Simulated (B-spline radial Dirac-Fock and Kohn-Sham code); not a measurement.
# Am⁵²⁺: scattering cross sections and density moments

System: Am⁵²⁺, [Kr] 4d7.

Level of theory: configuration-average Dirac-Fock orbitals; a radial atomic solver.

* Sum of ⟨r⟩: 7.323 bohr
* Sum of ⟨r²⟩: 1.915 bohr²
* Sum of ⟨1/r⟩: 736.28 per bohr
* Langevin diamagnetic susceptibility: -1.52 × 10⁻⁶ cm³/mol
* Lamb shielding (α²/3)Σ⟨1/r⟩: 13070 ppm

Coherent scattering is the Thomson cross section weighted by f₀², without anomalous dispersion; incoherent scattering is Klein-Nishina weighted by S. The Lamb formula is the non-relativistic shielding expression. Electron correlation is left out. A dash stands where the photon energy is too low for the approximation behind that column; near and below the binding energies the other columns are rough too.

| hν (keV) | coherent (b) | incoherent (b) | incoherent per electron (b) |
| --- | --- | --- | --- |
| 1 | 1227 | – | – |
| 2 | 1220 | – | – |
| 5 | 1167 | – | – |
| 10 | 1012 | – | – |
| 20 | 663.6 | 5.435 | 0.126 |
| 200 | 26.86 | 14.60 | 0.339 |
| 500 | 5.174 | 11.69 | 0.272 |
| 1000 | 1.388 | 8.849 | 0.206 |

Incoherent scattering overtakes coherent scattering between 200 and 500 keV.

Values without a named source are computed, but for edge energies of neutral atoms, which are taken from tables.
